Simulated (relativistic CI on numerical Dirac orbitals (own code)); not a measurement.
**Energy levels of Cm76+**

Computed by Dirac-Coulomb-Breit CI, orbitals from a KLI potential per configuration, QED by a radiative potential, unscaled Slater integrals (own radial code, finite nucleus).

Configuration list (outside the closed core [Ne]): 3s2 3p6 3d2, 3s2 3p5 3d3, 3s 3p6 3d3, 3s2 3p6 3d 4s, 3s2 3p6 3d 4p, 3s2 3p6 3d 4d, 3s2 3p5 3d2 4s, 3s2 3p6 3d 4f, 3s2 3p5 3d2 4p, 3s2 3p6 4s2, 3s2 3p5 3d2 4d, 3s 3p6 3d2 4s, 3s2 3p6 4s 4p, 3s2 3p6 3d 5s, 3s 3p6 3d2 4p, 3s2 3p6 3d 5p, 3s2 3p6 4p 4d, 3s2 3p6 3d 5d, 3s2 3p6 3d 5f, 3s2 3p6 3d 5g, 3s 3p6 3d 4s 4p, 3p6 3d4, 3p5 3d5, 3p5 3d4 4s, 3p6 3d3 4s, 3p5 3d3 4s2, 3s2 3p6 4s 4d, 3s2 3p5 4s2 4d, 3s2 3p6 4p2, 3s2 3p5 4s 4p2, 3s 3p6 3d 4s2, 3s 3p6 4s2 4p, 3s 3p6 4s2 4d. Double excitations out of closed p, d and f shells are left out; levels of such configurations are missing from the list, as are those of other unlisted configurations, and high levels can miss mixing partners. These lack a partner that the ground configuration has and come out too high: 3s2 3p5 3d2 4p, 3s2 3p5 3d2 4d.

The lowest level is 3s2 3p6 3d2 3F_2, with 70 % of that term; Hund's rules for 3s2 3p6 3d2 give 3F with J = 2, in agreement.

```
No.  Configuration  Term  J   E (eV)    %  Next component (%)  Lifetime (s)
  1    3s2 3p6 3d2    3F  2    0.000   70               26 1D              
  2    3s2 3p6 3d2    3P  0   35.568   64               36 1S      2.29e-02
  3    3s2 3p6 3d2    3F  3  249.799  100                          6.99e-09
  4    3s2 3p6 3d2    3P  2  264.573   50               26 1D      1.52e-08
  5    3s2 3p6 3d2    1G  4  269.029   76               24 3F      1.58e-05
  6    3s2 3p6 3d2    3P  1  272.800  100                          1.13e-08
  7    3s2 3p5 3d3   3D°  2  388.201   28              16 5F°      4.13e-11
  8    3s2 3p5 3d3   3P°  1  398.302   24              23 3D°      2.39e-11
  9    3s2 3p5 3d3   3P°  0  401.829   51              41 5D°      9.17e-08
 10    3s2 3p5 3d3   3F°  3  401.925   26              19 3G°      8.83e-11
 11    3s2 3p6 3d2    3F  4  510.600   76               24 1G      5.43e-09
 12    3s2 3p6 3d2    1D  2  523.911   48               46 3P      5.28e-09
 13    3s2 3p6 3d2    1S  0  558.499   64               36 3P      4.35e-09
 14    3s2 3p5 3d3   5F°  3  624.082   38              22 3D°      5.49e-11
 15    3s2 3p5 3d3   5G°  4  631.750   33              23 3F°      1.08e-10
 16    3s2 3p5 3d3   5S°  2  634.465   22              22 3P°      5.84e-11
 17    3s2 3p5 3d3   5D°  2  640.218   40              25 3F°      1.80e-11
 18    3s2 3p5 3d3   3H°  6  640.979   42              27 3I°      2.99e-02
 19    3s2 3p5 3d3   5D°  1  641.531   39              34 3D°      2.46e-11
 20    3s2 3p5 3d3   3G°  5  642.277   34              33 3H°      4.68e-11
 21    3s2 3p5 3d3   3G°  3  644.707   42              18 3F°      5.00e-11
 22    3s2 3p5 3d3   5D°  0  644.996   41              39 3P°      4.72e-11
 23    3s2 3p5 3d3   3F°  4  645.212   27              24 3H°      4.38e-11
 24    3s2 3p5 3d3   3G°  4  653.833   37              23 3F°      1.30e-10
 25    3s2 3p5 3d3   3D°  2  657.159   34              24 5D°      4.67e-11
 26    3s2 3p5 3d3   3S°  1  658.745   32              25 3P°      1.67e-11
 27    3s2 3p5 3d3   3G°  3  659.721   27              25 3F°      2.71e-11
 28    3s2 3p5 3d3   1H°  5  664.278   33              31 3G°      1.16e-10
 29    3s2 3p5 3d3   3F°  4  684.612   46              19 5D°      1.11e-10
 30    3s2 3p5 3d3   3P°  2  690.553   27              23 3D°      2.05e-12
 31    3s2 3p5 3d3   3G°  3  701.485   47              28 1F°      3.02e-13
 32    3s2 3p5 3d3   3D°  1  701.560   46              16 5F°      2.69e-13
 33    3s2 3p5 3d3   3F°  2  704.905   47              23 1D°      2.77e-13
 34    3s2 3p5 3d3   3D°  3  706.790   38              18 3G°      1.15e-12
 35    3s2 3p5 3d3   3D°  1  742.452   36              32 1P°      2.25e-13
 36    3s2 3p5 3d3   5F°  4  876.045   34              23 5D°      1.53e-10
 37    3s2 3p5 3d3   5G°  5  881.661   50              19 5F°      3.30e-11
 38    3s2 3p5 3d3   5G°  6  886.330   47              22 3I°      7.04e-09
 39    3s2 3p5 3d3   3D°  2  886.576   31              29 3F°      6.93e-11
 40    3s2 3p5 3d3   3I°  7  894.879  100                          1.93e-08
 41    3s2 3p5 3d3   3G°  5  897.955   36              30 3H°      4.65e-11
 42    3s2 3p5 3d3   3G°  3  898.465   24              21 1F°      5.03e-12
 43    3s2 3p5 3d3   3F°  4  899.253   29              27 5D°      1.47e-11
 44    3s2 3p5 3d3   3P°  1  900.012   60              20 5D°      2.59e-11
 45    3s2 3p5 3d3   3D°  2  900.818   32              15 5P°      3.83e-12
```

Energies count from the lowest computed level; ° marks odd parity; lifetimes are radiative, by E1, M1, E2, M2, E3 decay to levels of this space only.

The mean weight of the leading LS term, summed over parents, in these 45 levels is 45 %, and that of the leading jj configuration (from the same eigenvectors) 99 %, so jj coupling describes them better and the LS labels are nominal.

At this charge energies of transitions that change n are usually good to better than 1 %, and those within a shell (Δn = 0) to a few per cent.

LS names give the leading component of a level, which can be under half, so a name can repeat, a term be missing and a line seem to break the LS rules.

Time and hardware: the run behind this needed 3.4 s (wall time) on one thread of Intel Xeon Platinum 8375C (Ice Lake). The host was shared, so the time is rough.
